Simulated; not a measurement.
The numbers below are computed, except where a source is named.
U I, configuration [Rn] 5f3 7s2 6f1 (not the ground configuration).

Code: a radial shooting solver on a logarithmic mesh with Libxc functionals. Model: Dirac Kohn-Sham, PBE, spin-unpolarised, spherical densities, point nucleus; open shells fill j = l - 1/2 first.

Energy parts (hartree):
total: -28082.7614
kinetic: 34467.8082
electron-nucleus: -72528.0210
Hartree: 10455.9567
exchange-correlation: -478.5053

Orbitals (lengths in bohr, moments of r in powers of bohr; <r^-3> diverges for s and p1/2):
orbital	occ.	eigenvalue (hartree)	<r^-3>	small-component weight
1s1/2	2	-4257.055	-	1.28e-01
2s1/2	2	-795.1523	-	3.01e-02
2p1/2	2	-766.5189	-	3.02e-02
2p3/2	4	-625.7745	35330	2.55e-02
3s1/2	2	-200.8414	-	1.03e-02
3p1/2	2	-187.8772	-	1.03e-02
3p3/2	4	-155.4466	8762	8.89e-03
3d3/2	4	-135.0135	1559	8.79e-03
3d5/2	6	-128.4383	1200	8.44e-03
4s1/2	2	-51.30982	-	3.74e-03
4p1/2	2	-45.47810	-	3.64e-03
4p3/2	4	-37.02397	2310	3.11e-03
4d3/2	4	-27.76485	385.4	2.90e-03
4d5/2	6	-26.21112	288.7	2.77e-03
4f5/2	6	-14.04613	71.14	2.43e-03
4f7/2	8	-13.64145	66.58	2.38e-03
5s1/2	2	-11.53704	-	1.20e-03
5p1/2	2	-9.27867	-	1.10e-03
5p3/2	4	-7.28220	543.3	9.23e-04
5d3/2	4	-3.98723	74.65	7.30e-04
5d5/2	6	-3.69168	55.12	6.91e-04
6s1/2	2	-1.94854	-	2.92e-04
6p1/2	2	-1.29686	-	2.32e-04
6p3/2	4	-0.96818	85.92	1.79e-04
5f5/2	3	-0.33012	5.773	2.98e-04
5f7/2	0	-0.29923	5.233	2.83e-04
7s1/2	2	-0.29635	-	4.62e-05
6f5/2	1	-0.01554	0.004702	1.21e-06
6f7/2	0	-0.01551	0.004921	1.23e-06

The highest occupied level is 6f5/2 at -0.423 eV. The configuration is held as typed, so some empty levels lie below it. Summed over all electrons, <r^2> = 383.8 bohr^2, which gives a Langevin (diamagnetic) susceptibility term of -304 x 10^-6 cm^3/mol.

The run behind this took 0.32 s (wall time) on one thread (processor not recorded).
